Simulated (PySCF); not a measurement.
**How methods differ on the ionisation energy of Fr⁸⁵⁺**

Fr⁸⁵⁺ 1s2 (1S) → Fr⁸⁶⁺ 1s1 (2S), as a difference of total energies. All numbers are calculated (PySCF 2.14, scalar relativity by spin-free X2C-1e, in an even-tempered Gaussian basis (16 s from 300 bohr⁻², ratio 2.2; 7 p from 450 bohr⁻², ratio 2.4; 4 d from 1400 bohr⁻², ratio 2.4; 3 f from 2000 bohr⁻², ratio 2.4; 3 g from 3000 bohr⁻², ratio 2.4)). Correlated levels: nothing frozen; virtual orbitals above 40 to 60 times the deepest correlated orbital energy dropped. The calculations carry no spin-orbit coupling.

```json
{"method": "UHF", "ionisation energy (eV)": "114159.7"}
{"method": "LDA", "ionisation energy (eV)": "114048.7"}
{"method": "PBE", "ionisation energy (eV)": "114179.5"}
{"method": "PBE0", "ionisation energy (eV)": "114174.7"}
{"method": "r2SCAN", "ionisation energy (eV)": "114179.8"}
{"method": "BP86", "ionisation energy (eV)": "114196.3"}
{"method": "MN15", "ionisation energy (eV)": "114348.8"}
{"method": "MP2 (all electrons)", "ionisation energy (eV)": "114162.2"}
{"method": "SCS-MP2 (all electrons)", "ionisation energy (eV)": "114162.7"}
```

Question: How much does correlation contribute at MP2 (all electrons)?

Answer: 114162.2 − (114159.7) = 2.5 eV, measured against UHF.

For this ion Breit and QED terms and the two-electron picture change, all absent here, outweigh the differences among the correlated methods.

For comparison: 113821.9 ± 0.5 eV (theoretical estimate listed by NIST; NIST Atomic Spectra Database, ionization energies).
